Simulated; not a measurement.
All-electron atom: Yb VI in [Kr] 4d10 4f12 5s2 5p5 (the NIST ground configuration).

Method: Dirac Kohn-Sham, BLYP, spin-unpolarised, spherical densities, point nucleus; open shells fill j = l - 1/2 first; computed with a radial shooting solver on a logarithmic mesh with Libxc functionals.

Energy parts (eV):
part                      energy
total                 -382881.61
kinetic                425514.72
electron-nucleus      -946216.85
Hartree                145792.96
exchange-correlation    -7972.44

Orbitals (lengths in bohr, moments of r in powers of bohr; <r^-3> diverges for s and p1/2):
orbital	occ.	eigenvalue (eV)	<r^-3>
1s1/2	2	-61248.40	-
2s1/2	2	-10432.04	-
2p1/2	2	-9953.026	-
2p3/2	4	-8905.632	13470
3s1/2	2	-2409.123	-
3p1/2	2	-2197.932	-
3p3/2	4	-1975.674	2975
3d3/2	4	-1616.474	509.4
3d5/2	6	-1567.926	441.3
4s1/2	2	-533.1113	-
4p1/2	2	-447.6332	-
4p3/2	4	-397.0018	678.1
4d3/2	4	-256.3775	100.3
4d5/2	6	-247.1046	85.32
5s1/2	2	-119.6966	-
5p1/2	2	-94.6124	-
5p3/2	3	-86.9671	102.0
4f5/2	6	-74.9766	14.19
4f7/2	6	-73.4861	13.58

The highest occupied level is 4f7/2 at -73.486 eV. Summed over all electrons, <r^2> = 26.69 bohr^2, which gives a Langevin (diamagnetic) susceptibility term of -21.1 x 10^-6 cm^3/mol.

Run time: the run behind this took 0.22 s of wall time on one thread (processor not recorded).
